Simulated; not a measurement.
The numbers below are computed, except where a source is named.
The europium ion Eu+, 62 electrons, occupied as [Xe] 4f7 6s1. Level of theory: scalar-relativistic Kohn-Sham, LDA (Slater exchange, Perdew-Wang correlation), spin-polarised, spherical densities, point nucleus; open shells are filled with parallel spins first (spin-orbit coupling, left out, can overturn this in heavy ions) (a radial shooting solver on a logarithmic mesh with Libxc functionals).

Local quantities along the radius. ELF = 1/(1 + alpha^2) is the electron localisation function; alpha = (tau - tau_W)/tau_unif compares the Pauli kinetic energy density with that of the uniform gas (summed over spins); r v_xc is r times the local exchange-correlation potential of spin up (hartree bohr); 4 pi r^2 rho is in e/bohr; s = |grad rho|/(2 (3 pi^2)^(1/3) rho^(4/3)) is the reduced gradient. tau is taken from the large components.

r (bohr)    ELF    alpha    r v_xc  4 pi r^2 rho       s
0.001266  0.999  0.02438  -0.08198         5.674  0.7491
0.001715  0.999  0.02578   -0.1066         9.196  0.6617
0.002324  0.999  0.02837   -0.1376         14.61  0.6021
0.003176  0.999  0.03296   -0.1772         22.82  0.5646
0.004304  0.998  0.04069   -0.2239         33.94  0.5482
0.005833  0.997  0.05446   -0.2782         48.01  0.5507
0.007968  0.993  0.08179   -0.3398         63.92  0.5737
0.0108    0.981   0.1386   -0.4007         77.25  0.6172
0.01464   0.931   0.2725   -0.4559         83.71  0.6778
0.01999   0.726   0.6142   -0.5005         80.84  0.7239
0.0271    0.401    1.221   -0.5400         74.56  0.6427
0.03673   0.348    1.369   -0.6077         78.10  0.3945
0.05017   0.597   0.8209   -0.7265         97.34  0.2814
0.068     0.745   0.5852   -0.8416         111.2  0.3752
0.09216   0.577   0.8563   -0.8968         98.49  0.4935
0.1259    0.338    1.401   -0.9436         83.04  0.3474
0.1706    0.597   0.8220    -1.095         94.71  0.2256
0.2312    0.738   0.5952    -1.192         88.28  0.4330
0.3159    0.321    1.453    -1.115         48.94  0.6023
0.4282    0.405    1.212    -1.206         42.31  0.1726
0.5849    0.733   0.6037    -1.388         45.87  0.3461
0.7927    0.514   0.9719    -1.324         26.85  0.6054
1.074     0.342    1.388    -1.209         13.76  0.5489
1.468     0.598   0.8200    -1.155         8.884  0.5922
1.989     0.521   0.9594    -1.005         4.122   1.002
2.696     0.179    2.142   -0.8051         1.268   1.489
3.683     0.350    1.363   -0.6927        0.4528   1.512
4.991     0.851   0.4188   -0.5720        0.1650   2.547
6.765     0.918   0.2993   -0.3636       0.02682   6.495
9.242     0.663   0.7124   -0.1546      0.001191   24.24

On this mesh the ELF has minima near r = 0.032, 0.13, 0.37, 1.1, 3.1 bohr, which separate the shells, and maxima near 0.068 (0.74), 0.23 (0.74), 0.58 (0.73), 1.7 (0.62), 6.8 (0.92).

The run behind this took 0.34 s on one thread of Intel Xeon Platinum 8488C. The host was shared with other jobs, which can slow a run.
